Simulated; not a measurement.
Results of a calculation; reference values are marked as such.
U I, configuration [Rn] 5f3 6d1 7p2 (not the ground configuration). Level of theory: Dirac Kohn-Sham, PBEsol, spin-unpolarised, spherical densities, finite nucleus; open shells fill j = l - 1/2 first; Fermi nuclear charge, rms radius 5.8571 fm (a radial shooting solver on a logarithmic mesh with Libxc functionals).

X-ray form factor f0, the Fourier transform of the density (f0(0) = 92):

sin(theta)/lambda (1/angstrom)  f0 (electrons)
0.05                                    90.002
0.1                                     85.938
0.15                                    81.590
0.2                                     77.156
0.25                                    72.764
0.3                                     68.617
0.4                                     61.391
0.5                                     55.402
0.6                                     50.269
0.8                                     41.863
1                                       35.442
1.25                                    29.256
1.5                                     24.360
2                                       17.733

Time and hardware: the run behind this needed 0.28 s of wall time on one thread (processor not recorded).
